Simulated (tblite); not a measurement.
Level: GFN2-xTB in tblite, geometry and Hessian alike; calculated harmonic values, unscaled, isolated species. Against measured fundamentals such values can be off by several per cent, at times by over 20. Modes of hydrogen on phosphorus and silicon can be 10 to 20 % off. One conformer each. Thermal functions are those of the rigid rotor and harmonic oscillator, without mixing of conformers.

Question: Order these by their zero-point energy, highest first (kJ/mol).
A. `COCCP1(=S)CC=CC1`
B. `CCC(CC)OC(C)C`
C. `c1(CC)cccc(C#C)c1`
D. `ClC(Cl)[SiH]1OCCCO1`
E. `N#C/C=C/C=C/O`
F. `C[P@@H+]1CCC2=CC=CC=C21`
G. `CC(=O)N1[SiH2]N[SiH2]N[SiH2]1`

Answer: B (645.1), A (485.8), F (468.8), C (425.0), G (353.9), D (313.7), E (225.8).

```
                       SMILES  atoms  mass (u)  symmetry number  modes under 300 cm⁻¹  ZPE (kJ/mol)  S translation (J/(mol K))  S rotation  S vibration      S     Cp
                CCC(CC)OC(C)C     27    130.14                1                    11         645.1                      169.6       123.9        161.6  455.1  192.2
             COCCP1(=S)CC=CC1     23    176.04                1                    10         485.8                      173.3       127.2        153.8  454.3  191.0
         C[P@@H+]1CCc2ccccc21     22    151.07                1                     6         468.8                      171.4       124.7        105.9  402.0  170.9
              C#Cc1cccc(CC)c1     20    130.08                1                     6         425.0                      169.6       124.5        113.6  407.6  163.3
CC(=O)N1[SiH2]N[SiH2]N[SiH2]1     20    177.02                1                     9         353.9                      173.4       126.9        163.7  464.1  209.7
          ClC(Cl)[SiH]1OCCCO1     17    185.97                1                     8         313.7                      174.0       128.3        134.6  436.9  161.0
                N#C/C=C/C=C/O     12     95.04                1                     5         225.8                      165.7       114.0         73.8  353.4  116.5
```

Entropies and Cp are for 298.15 K and 1 bar.

Time and hardware: 6 of the runs behind this (GFN2-xTB harmonic vibrations; inputs of 12 to 23 atoms) needed 0.2 to 2 s of wall time each (median 1.1 s), on one thread of various Arm Neoverse processors. The hosts were shared, so the times are rough.
